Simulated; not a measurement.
Input (r2SCANh/def2-TZVPD):

Input:
```yaml
crystal:
  periodic: [false, false, false]
  atoms:
    - {symbol: C, position_ang: [-0.97869676, -0.02312708, -0.11952143]}
    - {symbol: F, position_ang: [-1.53614924, -0.66730619, 0.88977126]}
    - {symbol: F, position_ang: [-1.44889541, 1.20920506, -0.18780349]}
    - {symbol: Br, position_ang: [0.93535950, -0.13538078, -0.16001661]}
basis:
  gaussian:
    orbitals: def2-TZVPD
hamiltonian:
  xc: {name: r2SCANh}
magnetization: {spin_polarized: true, initial_magnetization: 1}
output: {forces: true}
```

End of the output:

```
mean field: 1.17 GiB planned
mean field evaluation 1: about -76513.1243 eV, gradient 2.1e1 eV
mean field evaluation 2: about -76511.7853 eV, gradient 3.0e1 eV
mean field evaluation 4: about -76514.3645 eV, gradient 1.0e0 eV
mean field evaluation 8: about -76514.4980 eV, gradient 2.4e-1 eV
mean field evaluation 16: about -76514.4981 eV, gradient 8.0e-5 eV
mean field -76514.49807390 eV, -2811.8559408262 hartree, gradient 2.5e-5 eV, S^2 0.754984; 0 other end points of the search recorded, 0 dependent functions left out
the calculation of the forces begins
reference -76514.49809400 eV, -2811.8559415650 hartree; 30, 29 occupied and 144, 145 virtual orbitals, 1005 factors
Total energy: -76514.49809400 eV, -2811.8559415650 hartree
Atom 0 at    -0.978697    -0.023127    -0.119521 Å, force     0.019821     0.083960     0.147815 eV/Å
Atom 1 at    -1.536149    -0.667306     0.889771 Å, force     0.152142     0.167749    -0.217464 eV/Å
Atom 2 at    -1.448895     1.209205    -0.187803 Å, force     0.131217    -0.282280     0.040962 eV/Å
Atom 3 at     0.935360    -0.135381    -0.160017 Å, force    -0.303181     0.030571     0.028687 eV/Å
Dipole moment:     0.043167    -0.021089    -0.033230 e Å
```
